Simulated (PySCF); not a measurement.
Correlation energy of No (nobelium, neutral)

[Rn] 5f14 7s2, closed-shell 1S. Calculation: PySCF 2.14, in cc-pVDZ-X2C (9s8p6d4f1g, 100 functions); the spin-free X2C one-electron Hamiltonian (Gaussian nucleus). Frozen: [Kr] 4d10 4f14; 42 electrons correlated.

```csv
level,correlation energy (mhartree)
CCSD,-1160.9
(T),-32.58
CCSD(T),-1193.5
```

Diagnostics: T1 = 0.014, D1 = 0.0687, largest double amplitude 0.061.

Is a single reference adequate?

Yes, within this model without spin-orbit coupling: T1 lies below 0.03 and no double amplitude reaches 0.07.

This basis was not built for core-valence correlation, so the inner-shell part is incomplete.
